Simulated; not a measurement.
CH$_{7}$FSiSn, SMILES `[CH3][SnH]([F])[SiH3]`, one more setting.

```yaml
crystal:
  periodic: [false, false, false]
  atoms:
    - {symbol: C, position_ang: [-0.041572, 1.774917, 0.901423]}
    - {symbol: Sn, position_ang: [0.242271, -0.331189, 0.739573]}
    - {symbol: F, position_ang: [2.164725, -0.538692, 0.886532]}
    - {symbol: Si, position_ang: [-0.331791, -1.399563, -1.523094]}
    - {symbol: H, position_ang: [-1.105328, 2.016206, 0.891703]}
    - {symbol: H, position_ang: [0.396844, 2.120064, 1.837837]}
    - {symbol: H, position_ang: [0.448793, 2.275509, 0.067084]}
    - {symbol: H, position_ang: [-0.356933, -1.168085, 2.108345]}
    - {symbol: H, position_ang: [-1.801188, -1.322587, -1.742707]}
    - {symbol: H, position_ang: [0.359489, -0.660714, -2.610539]}
    - {symbol: H, position_ang: [0.090090, -2.822966, -1.535456]}
basis:
  gaussian: {orbitals: def2-TZVP, final_grid: {core_spheres: 8, valence_spheres: 7, degree: 23}}
hamiltonian: {xc: {name: r2SCAN}, pseudopotentials: {relativity: none}}
correlation: {method: rpa}
```

```sh
$ dft run in.yaml --threads 4 --pin off --events-out ev --progress --plain --max-ram 10444MiB
```

Shortened log:

```
Functional definition: r2SCAN
1443 factors; integrals over basis functions are off by at most 1.3e-3 eV
mean field evaluation 1: about -17569.5882 eV, gradient 7.0e1 eV
mean field evaluation 2: about -17569.5743 eV, gradient 7.0e1 eV
mean field evaluation 4: about -17578.0514 eV, gradient 2.8e1 eV
mean field evaluation 8: about -17579.4605 eV, gradient 6.9e-1 eV
mean field evaluation 16: about -17579.4608 eV, gradient 1.2e-4 eV
mean field -17579.46082104 eV, -646.0332693868 hartree, gradient 7.5e-6 eV, S^2 0.000000; 0 other end points of the search recorded, 0 dependent functions left out
11 core orbitals not correlated: weight in the atoms' cores, before any rotation towards them, 1.000 or more for the frozen orbitals, at most 0.000 for the correlated occupied ones
reference -17516.50614421 eV, -643.7197276852 hartree; 18, 18 occupied and 162, 162 virtual orbitals, 1443 factors
Total energy: -17552.65757890 eV, -645.0482684059 hartree
```

Hardware: 4 threads of an AMD EPYC 7B13 on a shared host. Wall time 3.6 s, peak host memory 0.46 GiB.
